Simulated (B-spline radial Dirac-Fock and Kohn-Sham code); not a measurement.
**Fr⁷⁺: non-radiative channels of the 2p1/2 vacancy**

System: the Fr⁷⁺ ion, configuration [Xe] 4f14 5d10 6s2.

The run's input, task.json:

```json
{"items": [{
  "Z": 87,
  "q": 7,
  "cfg": [[1, 0, 2], [2, 0, 2], [2, 1, 6], [3, 0, 2], [3, 1, 6], [3, 2, 10], [4, 0, 2], [4, 1, 6], [4, 2, 10], [4, 3, 14], [5, 0, 2], [5, 1, 6], [5, 2, 10], [6, 0, 2]],
  "A": 223,
  "rrms": 5.6951,
  "do": ["binding", "quiet", "decay"],
  "holes": ["K", "L1", "L2", "L3", "M1", "M2", "M3", "M4", "M5", "N1", "N2", "N3", "N4", "N5", "N6", "N7"]
}]}
```

Run with: `python xray_run.py task.json out`

Method: a relativistic independent-particle model: LDA orbitals of the hole state, radiative multipoles to third order, Auger rates from the Coulomb interaction with a continuum orbital, Dirac-Fock energies. Computed with a radial finite-basis atomic code. Kinetic energies are configuration averages from the vacuum level; the two-hole energies are estimated from single-hole states.

```
transition  kinetic energy (eV)  width (meV)  share (%)
   L2-L3N2               1715.4          232        6.0
   L2-L3N3               1889.3         55.8        1.4
   L2-L3N4               2125.8          274        7.1
   L2-L3N5               2159.5         70.5        1.8
   L2-M1M2               8751.3          127        3.3
   L2-M2M2               9063.7          124        3.2
   L2-M2M3               9735.9          326        8.5
   L2-M2M4              10267.9          154        4.0
   L2-M2M5              10393.8          234        6.1
   L2-M3M4              10922.8          189        4.9
   L2-M4M4              11444.6          142        3.7
   L2-M4M5              11579.5          582       15.1
   L2-M2N3              12596.6         79.7        2.1
   L2-M4N4              14025.3         54.7        1.4
   L2-M4N5              14055.8          123        3.2
   L2-M5N4              14158.9         91.0        2.4
```

The listed channels hold 74 % of the non-radiative rate. Summed by principal shells, of 3.86 eV in all: LMM 50.8 %, LMN 21.3 %, LLN 17.8 %, LMO 3.8 %, LLO 3.2 %, LNN 2.1 %.
